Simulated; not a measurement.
Results of a calculation; reference values are marked as such.
Species: the fermium ion Fm62+. Configuration: [Kr] 4d2.

Level of theory: scalar-relativistic Kohn-Sham, BLYP, spin-polarised, spherical densities, finite nucleus; open shells are filled with parallel spins first (spin-orbit coupling, left out, can overturn this in heavy ions); Fermi nuclear charge, rms radius 5.89 fm (estimated from 0.836 A^(1/3) + 0.57 fm) (a radial shooting solver on a logarithmic mesh with Libxc functionals).

Energy parts (eV):
part                       energy
total                  -857373.15
kinetic                1065889.48
electron-nucleus      -2059936.45
Hartree                 147542.53
exchange-correlation    -10868.71

Orbitals (lengths in bohr, moments of r in powers of bohr; r(max) is where P^2 peaks):
| orbital | occ. | eigenvalue (eV) | r(max) | <1/r> |
|---|---|---|---|---|
| 1s up | 1 | -146271.7 | 0.006920 | 143.7 |
| 1s down | 1 | -146271.6 | 0.006920 | 143.7 |
| 2s up | 1 | -31241.21 | 0.04224 | 33.97 |
| 2s down | 1 | -31237.71 | 0.04224 | 33.98 |
| 2p up | 3 | -25840.25 | 0.03706 | 26.94 |
| 2p down | 3 | -25837.13 | 0.03705 | 26.94 |
| 3s up | 1 | -10693.30 | 0.1196 | 12.57 |
| 3s down | 1 | -10691.39 | 0.1196 | 12.57 |
| 3p up | 3 | -9206.260 | 0.1242 | 10.64 |
| 3p down | 3 | -9204.126 | 0.1242 | 10.64 |
| 3d up | 5 | -8117.307 | 0.1016 | 9.759 |
| 3d down | 5 | -8114.180 | 0.1017 | 9.759 |
| 4s up | 1 | -5054.305 | 0.2542 | 6.030 |
| 4s down | 1 | -5044.720 | 0.2541 | 6.031 |
| 4p up | 3 | -4509.233 | 0.2705 | 5.308 |
| 4p down | 3 | -4499.721 | 0.2704 | 5.307 |
| 4d up | 2 | -4075.899 | 0.2655 | 4.916 |
| 4d down | 0 | -4066.368 | 0.2654 | 4.916 |
| 5s up | 0 | -2929.210 | 0.4527 | 3.469 |
| 5s down | 0 | -2924.267 | 0.4530 | 3.462 |
| 5p up | 0 | -2680.994 | 0.4823 | 3.127 |
| 5p down | 0 | -2676.772 | 0.4829 | 3.120 |

The highest occupied level is 4d up at -4075.9 eV. Spin moment in Bohr magnetons: 2. The spin density at the nucleus is -168.3 e/bohr^3 (1s -13.8, 2s -132.3, 3s 5.9, 4s -28.3). For comparison, the ionisation energy in NIST's Atomic Spectra Database is 4160 eV (theoretical). In exact Kohn-Sham theory the highest level is minus the ionisation energy, but local and semilocal functionals leave it too shallow, through self-interaction and a potential that decays too fast; potentials with the right tail come closer. The density falls to 0.001 e/bohr^3 at r = 0.75 bohr. Summed over all electrons, <r^2> = 1.184 bohr^2, which gives a Langevin (diamagnetic) susceptibility term of -0.938 x 10^-6 cm^3/mol. The electron density at the nucleus is 1.369e+07 e/bohr^3 (large components only).

Timing: the calculation behind this took 0.28 s of wall time on one thread (processor not recorded).
